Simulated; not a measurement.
A set of 12 reactions (ligand exchange), with CCSD(T)/CBS values in kJ/mol:

```tsv
reaction	ΔE
`BC(Cl)BO` + `NC(F)S` → `BNC(F)S` + `OBCCl`	-122.4
`C#[C][GeH2][OH]` + `N[SiH](O)Cl` → `[OH][GeH2][NH][SiH](O)Cl` + `C#C`	-20.7
`[NH2][AlH][AlH2]` + `OCS[SiH3]` → `[AlH2][O]CS[SiH3]` + `[NH2][AlH2]`	-160.7
`[BH2][SnH2][CH3]` + `CCO` → `CC[O][SnH2][CH3]` + BH₃	-35.2
`[SnH3][CH]1C[SiH2]1` + NH₃ → `[NH2][SnH3]` + `C1C[SiH2]1`	8.6
`[F][Al]([Cl])[Cl]` + HCl → `[Cl][Al]([Cl])[Cl]` + H–F	18.9
`CN[SiH2]OC` + `[SiH3]S` → `CO[SiH2]S[SiH3]` + CH₃NH₂	-9.4
`[CH3][Ga]([CH3])[O][SiH3]` + `[OH][SnH2][Cl]` → `[SiH3][O][SnH2][Cl]` + `[CH3][Ga]([CH3])[OH]`	0.8
`O[SiH]([SiH3])[O][AlH2]` + `N[Si]1(Cl)CO1` → `[AlH2][NH][Si]1(Cl)CO1` + `O[SiH](O)[SiH3]`	56.0
`NC#C[SiH3]` + `OCO` → `OCO[SiH3]` + `C#CN`	-29.7
`CC(F)(F)[SiH2]F` + `SS` → `F[SiH2]SS` + `CC(F)F`	-97.5
`FBC[SiH3]` + `O[SiH2][SiH3]` → `FBO[SiH2][SiH3]` + `C[SiH3]`	-132.4
```

Gas-phase electronic energies from the program, PBE0-D4/def2-TZVP geometries. CCSD(T)/CBS is the MP2 limit (def2-TZVPP, def2-QZVPP) plus CCSD(T) − MP2 in def2-TZVPP, frozen cores. Small cases extrapolate CCSD(T) itself. DFT in def2-TZVPP. B3LYP here is the variant with VWN-RPA as its local correlation; programs differ in this. Elements past krypton have def2 core potentials. For Ga, Ge, Sn outer-core shells are correlated without core-valence functions, which leaves a few kJ/mol of doubt a bond. Scalar relativity is left out up to krypton. Each species was taken in one conformer, which may not be the lowest. Close contacts that the SMILES don't draw, and that count in the energies: S···Al 2.50 Å in `[AlH2][O]CS[SiH3]`.

(1) Give the mean, mean absolute and largest difference (level minus CCSD(T)/CBS, kJ/mol) for: PBE-D4, r2SCAN-D4, B3LYP-D4, ωB97X-V, ωB97M-V, B2PLYP, r2SCAN, PBE0, B3LYP, SCS-MP2/def2-TZVPP, CCSD(T)/def2-TZVPP, MP2/def2-QZVPP, HF/CBS(def2), MP2/CBS(def2). (Best estimate.)

The largest T1 diagnostic in the set is 0.013, for `FBO[SiH2][SiH3]` (customary mark 0.02).

CCSD(T)/CBS is a level of theory with its own doubt, and the functionals carry their triple-zeta basis error, so these figures describe this set and don't rank the functionals.

Results:

(1) Computed: 
```json
{"level": "PBE-D4", "mean": "3.1", "mean absolute": "6.3", "largest": "13.0"}
{"level": "r2SCAN-D4", "mean": "0.3", "mean absolute": "3.5", "largest": "-8.5"}
{"level": "B3LYP-D4", "mean": "0.1", "mean absolute": "3.3", "largest": "-7.8"}
{"level": "ωB97X-V", "mean": "0.6", "mean absolute": "2.4", "largest": "-8.9"}
{"level": "ωB97M-V", "mean": "-0.5", "mean absolute": "2.9", "largest": "-11.6"}
{"level": "B2PLYP", "mean": "0.8", "mean absolute": "3.7", "largest": "-10.2"}
{"level": "r2SCAN", "mean": "0.7", "mean absolute": "3.7", "largest": "-9.4"}
{"level": "PBE0", "mean": "3.9", "mean absolute": "6.6", "largest": "17.1"}
{"level": "B3LYP", "mean": "3.2", "mean absolute": "6.6", "largest": "-16.3"}
{"level": "SCS-MP2/def2-TZVPP", "mean": "-0.6", "mean absolute": "3.5", "largest": "-7.7"}
{"level": "CCSD(T)/def2-TZVPP", "mean": "0.9", "mean absolute": "2.0", "largest": "4.3"}
{"level": "MP2/def2-QZVPP", "mean": "-2.0", "mean absolute": "3.1", "largest": "-14.6"}
{"level": "HF/CBS(def2)", "mean": "1.1", "mean absolute": "9.9", "largest": "-19.0"}
{"level": "MP2/CBS(def2)", "mean": "-2.3", "mean absolute": "3.7", "largest": "-14.7"}
```

Wall-clock times of runs on species here (2 to 15 atoms): PBE-D4/def2-TZVPP single point (48 runs), 0.2 to 16 s each on 2 to 4 threads, plus one NVIDIA H100 GPU for 4 of the runs; B3LYP-D4/def2-TZVPP single point (48 runs), 0.25 to 24 s each on 2 to 4 threads, plus one NVIDIA H100 GPU for 4 of the runs; wB97X-V/def2-TZVPP single point (48 runs), 0.4 to 22 s each on 2 to 4 threads, plus one NVIDIA H100 GPU for 4 of the runs; CCSD(T)/def2-QZVPP single point (12 runs), 0.75 s to 2.9 min each on 2 to 4 threads, plus one NVIDIA H100 GPU for 2 of the runs; PBE0-D4/def2-TZVP relaxation (48 runs), 0.65 s to 2 min each on 2 to 4 threads, plus one NVIDIA H100 GPU for 5 of the runs; PBE0-D4/def2-TZVP vibrational analysis (36 runs), 1.2 s to 3.7 min each on 2 to 4 threads, plus one NVIDIA H100 GPU for 2 of the runs. They ran on various AMD EPYC, Arm Neoverse and Intel Xeon processors (where recorded). Some hosts and some GPUs were shared with other jobs. The program was a development build.
